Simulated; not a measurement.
Gas-phase electronic energies from the program, PBE0-D4/def2-TZVP geometries. CCSD(T)/CBS is the MP2 limit (def2-TZVPP, def2-QZVPP) plus CCSD(T) − MP2 in def2-TZVPP, frozen cores. Functionals use def2-TZVPP. For Ge, Se outer-core shells are correlated without core-valence functions, which leaves a few kJ/mol of doubt a bond. Scalar relativity is left out up to krypton. Each species was taken in one conformer, which may not be the lowest.

Reaction (ligand exchange at a B–C bond): `FB[CH2][GeH3]` + `C#C[SeH]` → `C#C[Se]BF` + `[CH3][GeH3]`

```
             level  ΔE (eV)
       LDA (SPW92)    -0.50
     CCSD/def2-SVP    -0.45
     HF/def2-TZVPP    -0.44
SCS-MP2/def2-TZVPP    -0.51
```

Question: What does CCSD(T)/CBS give? (Best estimate.)

Answer: The calculation gave: -0.50 eV. The listed levels differ from it by 0.00, 0.05, 0.06, -0.01 eV.

Largest T1 diagnostic among the species: 0.013.

In def2-TZVPP, CCSD(T) changes the Hartree–Fock value by −0.05 eV (the triples alone add −0.02 eV) and MP2 changes it by −0.09 eV. At CCSD(T), def2-SVP lies +0.03 eV from the extrapolated value and def2-TZVPP +0.00 eV.

CCSD(T)/CBS has its own doubt, a few kJ/mol and more with outer-core shells, so smaller differences from it don't rank the levels.

Wall-clock times of runs on species here (5 to 10 atoms): PBE0-D4/def2-TZVPP single point (4 runs), 1.5 to 3.9 s each; PBE0-D4/def2-TZVP vibrational analysis (4 runs), 39 s to 2.8 min each. They ran on 2 to 4 threads of various AMD EPYC and Intel Xeon processors (where recorded). Some hosts were shared, and the program was a development build.
